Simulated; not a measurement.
`C=C(F)C[SiH3]` + `CSCO` → `CSC(O)[SiH3]` + `C=C(C)F`  (formal exchange of groups at the Si–C bond)

Gas-phase electronic energies from the program, PBE0-D4/def2-TZVP geometries. CCSD(T)/CBS is the MP2 limit (def2-TZVPP, def2-QZVPP) plus CCSD(T) − MP2 in def2-TZVPP, frozen cores. Functionals use def2-TZVPP. B3LYP here is the variant with VWN-RPA as its local correlation; programs differ in this. One conformer a species, not always the lowest.

`C=C(F)C[SiH3]`:

```xyz
12

C    -1.714    0.759    0.944
C    -0.523    0.183    0.932
F     0.375    0.511    1.881
C     0.023   -0.800   -0.030
Si    1.382   -0.089   -1.139
H    -2.446    0.502    0.192
H    -1.968    1.490    1.699
H    -0.780   -1.172   -0.670
H     0.438   -1.655    0.515
H     2.521    0.409   -0.329
H     1.864   -1.163   -2.046
H     0.827    1.025   -1.950
```

`CSCO`:

```xyz
10

C     0.680   -1.354   -0.278
S    -0.931   -0.778    0.277
C    -0.760    0.980   -0.081
O     0.214    1.637    0.680
H     0.765   -2.403    0.007
H     0.773   -1.272   -1.362
H     1.474   -0.787    0.208
H    -1.763    1.396    0.068
H    -0.478    1.117   -1.127
H     0.026    1.465    1.609
```

`CSC(O)[SiH3]`:

Cartesian coordinates in Å:
```
C 2.215 0.292 -0.822
S 1.010 -0.900 -0.217
C -0.367 0.175 0.135
O -0.081 0.975 1.277
Si -1.903 -0.921 0.386
H 2.409 1.049 -0.063
H 1.874 0.760 -1.747
H 3.135 -0.258 -1.021
H -0.521 0.812 -0.749
H -0.831 1.558 1.432
H -2.950 -0.063 1.009
H -1.588 -2.049 1.297
H -2.402 -1.429 -0.917
```

`C=C(C)F`:

Cartesian coordinates in Å:
```
C -0.313 0.824 1.102
C -0.237 -0.249 0.335
C 0.385 -0.393 -1.001
F -0.776 -1.407 0.765
H -0.801 0.785 2.066
H 0.117 1.757 0.767
H 1.171 -1.152 -0.974
H -0.360 -0.718 -1.732
H 0.815 0.553 -1.328
```

```tsv
level	ΔE (kJ/mol)	difference from CCSD(T)/CBS
PBE-D4	19.6	-0.2
r2SCAN-D4	21.5	1.7
PBE0-D4	21.8	2.0
B3LYP-D4	20.4	0.6
ωB97X-V	21.3	1.5
ωB97M-V	20.6	0.8
B2PLYP	21.9	2.1
PBE	20.8	1.0
r2SCAN	21.7	1.9
PBE0	22.8	3.0
B3LYP	22.4	2.6
HF/def2-TZVPP	27.1	7.3
MP2/def2-TZVPP	21.7	1.9
SCS-MP2/def2-TZVPP	22.0	2.2
CCSD/def2-TZVPP	22.5	2.7
CCSD(T)/def2-TZVPP	21.5	1.7
HF/def2-QZVPP	26.8	7.0
MP2/def2-QZVPP	20.7	0.9
SCS-MP2/def2-QZVPP	21.0	1.2
HF/CBS(def2)	26.8	7.0
MP2/CBS(def2)	20.1	0.3
CCSD/CBS(def2)	20.9	1.1
CCSD(T)/CBS	19.8	0
```

Largest T1 diagnostic among the species: 0.012.

In def2-TZVPP, CCSD(T) changes the Hartree–Fock value by −5.6 kJ/mol (the triples alone add −1.0 kJ/mol) and MP2 changes it by −5.4 kJ/mol.

CCSD(T)/CBS has its own doubt, a few kJ/mol and more with outer-core shells, so smaller differences from it don't rank the levels.

Wall-clock times of runs on species here (9 to 13 atoms): PBE-D4/def2-TZVPP single point (4 runs), 1.3 to 3.1 s each; B3LYP-D4/def2-TZVPP single point (4 runs), 1.9 to 5.5 s each; B97M-V/def2-TZVPP single point (2 runs), 4.1 to 8 s each; wB97M-V/def2-TZVPP single point (4 runs), 5.5 to 12 s each; PBE0-D4/def2-TZVP relaxation (4 runs), 11 to 40 s each; CCSD(T)/def2-TZVPP single point (4 runs), 37 s to 3.7 min each. They ran on 2 to 4 threads of various AMD EPYC and Arm Neoverse processors. The hosts were shared, so the times are rough. The program was a development build.
